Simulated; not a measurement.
**One elementary step**

Start structure (Si4NH12O3F, singlet), relaxed at PBE0-D4/def2-TZVP:

Si1  (-0.421, -0.158, 0.886)
O2  (-0.525, 1.035, -0.187)
Si3  (0.180, 1.938, -1.359)
O4  (-1.835, -0.313, 1.635)
Si5  (-3.387, 0.208, 1.689)
O6  (-0.025, -1.568, 0.231)
Si7  (0.841, -2.403, -0.877)
F8  (0.647, 0.218, 2.000)
H9  (3.211, 0.819, -0.856)
N10  (2.670, 0.281, -0.191)
H11  (-0.872, 2.851, -1.873)
H12  (1.286, 2.759, -0.804)
H13  (0.677, 1.094, -2.471)
H14  (-4.076, -0.530, 2.774)
H15  (-3.431, 1.666, 1.969)
H16  (-4.063, -0.061, 0.394)
H17  (2.194, -2.718, -0.348)
H18  (0.124, -3.679, -1.124)
H19  (0.961, -1.650, -2.149)
H20  (3.176, -0.581, -0.025)
H21  (2.666, 0.792, 0.684)
(Å)

The step: Si₄H₉O₃F ([F][Si]([O][SiH3])([O][SiH3])[O][SiH3]) + NH₃ → Si₃NH₈O₂F ([NH2][Si]([F])([O][SiH3])[O][SiH3]) + SiH₄O ([OH][SiH3]); bonds formed: Si1–N10, O2–H9; bonds broken: Si1–O2, H9–N10. Computed with an electronic-structure code (basis: def2-TZVPP and def2-QZVPP); correlated methods freeze the cores. Extrapolation: Hartree–Fock as exp(−7.88 √X), correlation as X^−2.97. Energies below are by CCSD(T) at an estimated basis limit (MP2 extrapolated from triple and quadruple zeta, plus CCSD(T) − MP2 in triple zeta).

(1) What are the electronic barrier and the energy of the step, from the start structure to the end structure? (Judge from chemistry; the value comes from the calculation.)

No T1 diagnostic of these runs exceeds 0.013.

## Answers

(1) By the calculation: Barrier 140.7 kJ/mol; step energy 54.9 kJ/mol (uphill); reverse barrier, their difference, 85.8 kJ/mol. Barrier and step energy count from the start structure, the reverse barrier from the end structure.

The saddle point: One imaginary mode of 271i cm⁻¹.
```csv
pair,start (Å),saddle (Å),end (Å)
Si1–N10,3.30,1.84,1.72
O2–H9,3.80,1.51,0.98
Si1–O2,1.61,2.30,3.15
H9–N10,1.01,1.08,1.87
```

Zero-point energy (harmonic, PBE0-D4): ZPE is 346.7 kJ/mol at the start and 348.5 kJ/mol at the saddle, so the barrier goes from 140.7 to 142.6 kJ/mol.

Labels in which every atom is bracketed show which atoms are joined, not bond orders.

For scale, one of the runs: CCSD(T)/def2-TZVPP, 491 basis functions, launched by `dft run in.yaml --threads 4 --pin off --events-out ev --progress --plain --max-ram 46080MiB --backend cuda --devices 0, --max-vram 37GiB`. Hardware: 4 CPU threads of an AMD EPYC 7R13 and a share of one NVIDIA H100, shared host. Wall time 74 s; peak host memory 1.4 GiB.
